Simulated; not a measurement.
Reactions of BClGeH4 (`[BH2][GeH2][Cl]`).

Isolated molecules relaxed with PBE0-D4/def2-TZVP; ΔE leaves out vibrations. CCSD(T)/CBS is the MP2 limit (def2-TZVPP, def2-QZVPP) plus CCSD(T) − MP2 in def2-TZVPP, frozen cores. This one scheme is used for every species. Double bonds are as drawn, so ΔE can hold a change between cis and trans. DFT in def2-TZVPP. For Ge, Se outer-core shells are correlated without core-valence functions, which leaves a few kJ/mol of doubt a bond. Scalar relativity is left out up to krypton. One conformer a species, not always the lowest.

| reaction | CCSD(T)/CBS(def2) (kJ/mol) |
| --- | --- |
| `[BH2][GeH2][Cl]` + `CC(=O)O` → `BOC(C)=O` + `[Cl][GeH3]` | ? |
| `[BH2][GeH2][Cl]` + `OC(F)(F)F` → `FC(F)(F)[O][GeH2][Cl]` + BH₃ | ? |
| `[BH2][GeH2][Cl]` + PH₃ → `[BH2][GeH2][PH2]` + HCl | 45 |
| `[BH2][GeH2][Cl]` + `C1[O][GeH2][O]1` → `[BH2][GeH]1[O]C[O]1` + `[Cl][GeH3]` | 0 |
| `[BH2][GeH2][Cl]` → BH₃ + `[Cl][GeH]` | 110 |
| `[BH2][GeH2][Cl]` + H₂Se → `[Cl][GeH2][SeH]` + BH₃ | -58 |
| `[BH2][GeH2][Cl]` + H–F → `[BH2][GeH2][F]` + HCl | 22 |
| `[BH2][GeH2][Cl]` + `[SiH3]OCS` → `BCO[SiH3]` + `[SH][GeH2][Cl]` | -102 |
| `[BH2][GeH2][Cl]` + `[AlH2]/[N]=C\S` → `S/C=[N]/[GeH2][Cl]` + `[BH2][AlH2]` | 102 |
| `[BH2][GeH2][Cl]` + `N[Si](F)(F)Cl` → `F[Si](F)(Cl)[NH][GeH2][Cl]` + BH₃ | ? |

Problem. Fill in the missing values. (Best estimate.)

Solution. The program gave: `[BH2][GeH2][Cl]` + `CC(=O)O` → `BOC(C)=O` + `[Cl][GeH3]`: -115.7 kJ/mol; `[BH2][GeH2][Cl]` + `OC(F)(F)F` → `FC(F)(F)[O][GeH2][Cl]` + BH₃: -37.4 kJ/mol; `[BH2][GeH2][Cl]` + `N[Si](F)(F)Cl` → `F[Si](F)(Cl)[NH][GeH2][Cl]` + BH₃: -26.9 kJ/mol.

Largest T1 diagnostic: 0.015, for `BOC(C)=O`.

Wall-clock times of runs on species here (2 to 11 atoms): PBE0-D4/def2-TZVPP single point (25 runs), 0.15 to 8.5 s each on 2 to 4 threads, plus one NVIDIA H100 GPU for 2 of the runs; PBE0-D4/def2-TZVP vibrational analysis (21 runs), 1.2 s to 2.8 min each on 2 to 4 threads. They ran on various AMD EPYC, Arm Neoverse and Intel Xeon processors (where recorded). Some hosts and some GPUs were shared, and the program was a development build.
